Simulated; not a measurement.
All-electron atom: H in 1s1 (the NIST ground configuration).

Calculated with a radial shooting solver on a logarithmic mesh with Libxc functionals: Dirac Kohn-Sham, RPBE, spin-unpolarised, spherical densities, point nucleus.

Energy parts (eV):
| part | energy |
|---|---|
| total | -12.667 |
| kinetic | 12.350 |
| electron-nucleus | -25.889 |
| Hartree | 7.937 |
| exchange-correlation | -7.064 |

Orbitals (lengths in bohr, moments of r in powers of bohr):
1s1/2: occ. 1; eigenvalue (eV) -6.5690; <r^2> 3.641

The highest occupied level is 1s1/2 at -6.569 eV. The density falls to 0.001 e/bohr^3 at r = 2.98 bohr.

The calculation behind this took 0.04 s of wall time on one thread (processor not recorded).
